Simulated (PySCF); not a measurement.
Point-charge models of `O[Si@H]1NCC[SiH2]1` against its computed dipole.

Coordinates (GFN2-xTB, Å) and charges (e) from the PBE0/pcSseg-1 density (PySCF):

| atom | x | y | z | Mulliken | IAO | Hirshfeld | ESP-fitted |
| --- | --- | --- | --- | --- | --- | --- | --- |
| O1 | 2.703 | -0.291 | 0.864 | -0.5453 | -0.7879 | -0.3146 | -0.6769 |
| Si2 | 1.522 | 0.063 | -0.203 | +0.8216 | +0.9697 | +0.3455 | +0.6151 |
| N3 | 0.367 | -1.223 | -0.249 | -0.6726 | -0.6917 | -0.2490 | -0.6692 |
| C4 | -1.010 | -0.911 | -0.586 | -0.0269 | -0.1327 | -0.0263 | -0.0245 |
| C5 | -1.502 | 0.274 | 0.248 | -0.5100 | -0.5240 | -0.1614 | -0.1576 |
| Si6 | -0.118 | 1.601 | 0.267 | +0.2204 | +0.3716 | +0.2266 | +0.1260 |
| H7 | 2.493 | -0.572 | 1.750 | +0.2382 | +0.3614 | +0.1722 | +0.4212 |
| H8 | 2.357 | 0.219 | -1.397 | -0.1183 | -0.1586 | -0.0913 | -0.1117 |
| H9 | 0.638 | -2.147 | -0.547 | +0.1903 | +0.2563 | +0.1156 | +0.3470 |
| H10 | -1.627 | -1.795 | -0.389 | +0.1171 | +0.1368 | +0.0392 | +0.0704 |
| H11 | -1.114 | -0.670 | -1.656 | +0.1133 | +0.1085 | +0.0265 | +0.0614 |
| H12 | -1.692 | -0.071 | 1.266 | +0.1416 | +0.1467 | +0.0357 | +0.0738 |
| H13 | -2.451 | 0.627 | -0.151 | +0.1406 | +0.1487 | +0.0402 | +0.0623 |
| H14 | -0.178 | 2.318 | 1.550 | -0.0542 | -0.0986 | -0.0769 | -0.0636 |
| H15 | -0.391 | 2.587 | -0.788 | -0.0559 | -0.1063 | -0.0823 | -0.0736 |

Problem. Compute μ = Σ q r for each scheme (1 e·Å = 4.803 D) and compare with the dipole of the full density.

Solution. The full density gives (-1.42, -1.22, 0.44) D, 1.92 D in size; dipole vectors point from the negative to the positive end.

```
    scheme     μx     μy     μz  size (D)  share of the full size (%)  angle to the full dipole (°)
  Mulliken  -0.65   1.06  -0.77      1.47                          76                           104
       IAO  -1.14   0.85  -0.40      1.48                          77                            82
 Hirshfeld  -0.44  -0.30   0.23      0.58                          30                            11
ESP-fitted  -1.46  -1.19   0.40      1.93                         100                             2
```

Problem. Which set comes closest?

Solution. Length of the difference vector: ESP-fitted 0.07 D, Hirshfeld 1.35 D, IAO 2.25 D, Mulliken 2.69 D. Closest: ESP-fitted. ESP charges are fitted to the potential around the molecule, whose slowest-falling term is the dipole's. The schemes that divide the density aren't constrained to reproduce the dipole.

Problem. What is left for the Hirshfeld atoms' own dipoles?

Solution. The Hirshfeld atoms' densities add up to the full density, so μ = Σ q r + Σ (atomic dipoles). The atomic dipoles sum to (-1.42, -1.22, 0.44) − (-0.44, -0.30, 0.23) = (-0.98, -0.92, 0.21) D, 1.35 D in size.

Problem. With the origin at the mean of the coordinates, (0.000, 0.001, -0.001) Å, which are the largest single terms, by size, of the IAO dipole along the direction of the full one?

Solution. O1 +6.11, Si2 -5.64, C5 -2.50, H7 -1.87, H8 +1.68 D; all 15 atoms together +0.21 D. The single terms depend on the origin, their sum doesn't.

Problem. Give the size of the full dipole in other units.

Solution. 1.92 D = 0.756 au = 0.400 e·Å = 6.41 × 10⁻³⁰ C·m.

One conformer (not necessarily the lowest) at the GFN2-xTB geometry, without solvent, vibrations or thermal averaging.

These values come from a run that also computed NMR shieldings. The run took 30 s wall on Arm Neoverse N1, one thread, no GPU, shared host.
